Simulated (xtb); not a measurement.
The aim was a calculation of C3H9O2 (SMILES CC(O)C[OH2+]), charge +1, singlet, at a GFN2-xTB geometry with GFN2-xTB with ALPB(water) in xtb 6.7.1.

Here is a job for xtb.
```
$ xtb mol.xyz --gfn 2 --chrg 1 --uhf 0 --json

# file mol.xyz
13

C     1.90256653    0.13273951    0.22931323
C     0.49582885    0.33006446   -0.30342228
O    -0.31372959    1.12733899    0.57664253
C    -0.28997026   -0.99773531   -0.37170092
O    -1.68739764   -0.60981735   -0.24032343
H     2.44780409    1.07243547    0.22405553
H     1.87290621   -0.24272709    1.24880984
H     2.43889837   -0.57506465   -0.39490858
H     0.52050449    0.79741032   -1.29492390
H    -0.08468147    2.06137258    0.51216333
H    -0.15407281   -1.50754515   -1.32500202
H     0.00636017   -1.65370747    0.44833871
H    -1.50165895    0.33613819    0.23410841
H    -2.18759284   -1.21889740    0.33166565
```

Output, abridged:

```
   ID    Z sym.   atoms
    1    6 C      1, 2, 4
    2    8 O      3, 5
    3    1 H      6-13

           -------------------------------------------------
          |                Calculation Setup                |
           -------------------------------------------------

           -------------------------------------------------
          |                 G F N 2 - x T B                 |
           -------------------------------------------------

          ...................................................
          :                      SETUP                      :
          :.................................................:
          :  # basis functions                  28          :
          :  # atomic orbitals                  28          :
          :  # shells                           18          :
          :  # electrons                        31          :
          :  max. iterations                   250          :
          :  Hamiltonian                  GFN2-xTB          :
          :  restarted?                      false          :
          :  GBSA solvation                  false          :
          :  PC potential                    false          :
          :  electronic temp.          300.0000000     K    :
          :  accuracy                    1.0000000          :
          :  -> integral cutoff          0.2500000E+02      :
          :  -> integral neglect         0.1000000E-07      :
          :  -> SCF convergence          0.1000000E-05 Eh   :
          :  -> wf. convergence          0.1000000E-03 e    :
          :  Broyden damping             0.4000000          :
          :  net charge                          1          :
          :  unpaired electrons                  0          :
          ...................................................

 iter      E             dE          RMSdq      gap      omega  full diag
   1    -18.2166710 -0.182167E+02  0.337E+00   10.85       0.0  T
   2    -18.2172461 -0.575047E-03  0.232E+00   10.37       1.0  T
   3    -18.1633300  0.539161E-01  0.253E+00   10.49       1.0  T
   4    -18.2307721 -0.674421E-01  0.819E-01   10.56       1.0  T
   5    -18.2387270 -0.795490E-02  0.313E-01   10.60       1.0  T
   6    -18.2392957 -0.568679E-03  0.145E-01   10.60       1.0  T
   7    -18.2388795  0.416192E-03  0.187E-01   10.62       1.0  T
   8    -18.2393210 -0.441525E-03  0.522E-02   10.61       1.0  T
   9    -18.2393589 -0.378733E-04  0.120E-02   10.61       2.3  T
[...]
         :: total energy             -18.078327793673 Eh    ::
[...]
    12   1 H        0.924     0.214     1.031     1.588
    13   1 H        0.803     0.409     0.469     1.076

 Mol. C6AA /au·bohr⁶  :        962.720749
 Mol. C8AA /au·bohr⁸  :      20393.836035
 Mol. α(0) /au        :         44.933073

Wiberg/Mayer (AO) data.
largest (>0.10) Wiberg bond orders for each atom

 ---------------------------------------------------------------------------
     #   Z sym  total        # sym  WBO       # sym  WBO       # sym  WBO
 ---------------------------------------------------------------------------
     1   6 C    3.966 --     2 C    1.003     8 H    0.966     6 H    0.948
                             7 H    0.939
     2   6 C    3.932 --     1 C    1.003     3 O    0.991     4 C    0.979
                             9 H    0.858
     3   8 O    2.204 --     2 C    0.991    10 H    0.848    13 H    0.140
                             5 O    0.112
     4   6 C    3.929 --     5 O    1.138     2 C    0.979    11 H    0.901
                            12 H    0.821
     5   8 O    2.229 --     4 C    1.138    13 H    0.682     3 O    0.112
     6   1 H    0.986 --     1 C    0.948
     7   1 H    0.984 --     1 C    0.939
     8   1 H    0.989 --     1 C    0.966
     9   1 H    0.970 --     2 C    0.858
    10   1 H    0.873 --     3 O    0.848
    11   1 H    0.970 --     4 C    0.901
    12   1 H    0.941 --     4 C    0.821
    13   1 H    0.833 --     5 O    0.682     3 O    0.140
 ---------------------------------------------------------------------------

Topologies differ in total number of bonds
Writing topology from bond orders to xtbtopo.mol

molecular dipole:
                 x           y           z       tot (Debye)
 q only:        0.942       0.272      -0.250
   full:        1.090       0.526      -0.313       3.177
molecular quadrupole (traceless):
                xx          xy          yy          xz          yz          zz
 q only:       -0.400      -1.161       4.191      -0.490       0.882      -3.791
  q+dip:       -3.701      -1.061       6.259      -0.366      -0.089      -2.557
   full:       -3.059      -1.251       6.156      -0.622       0.157      -3.096

           -------------------------------------------------
          | TOTAL ENERGY              -18.078327793673 Eh   |
          | GRADIENT NORM               0.108322738795 Eh/α |
          | HOMO-LUMO GAP              10.612778690827 eV   |
           -------------------------------------------------

normal termination of xtb
```

Question: What went wrong, and how is it mended?

Answer: The first line of the XYZ file counts one atom too few, so the last H is dropped (31 electrons, impossible for a singlet). The command also leaves out `--alpb water`, so the job runs in the gas phase. The run ends without an error, but with the wrong result: -18.07833 Eh against -18.78604 Eh for the correct input (444.1 kcal/mol, which includes the missing solvation term of -0.117 Eh). Signs, from both faults together: gap 10.61 eV in place of 9.92 eV; gradient norm 0.108 Eh/bohr in place of 0.018 Eh/bohr. Mend: give the true count and add `--alpb water`.
```diff
-$ xtb mol.xyz --gfn 2 --chrg 1 --uhf 0 --json
+$ xtb mol.xyz --gfn 2 --chrg 1 --uhf 0 --alpb water --json
 # file mol.xyz
-13
+14
```
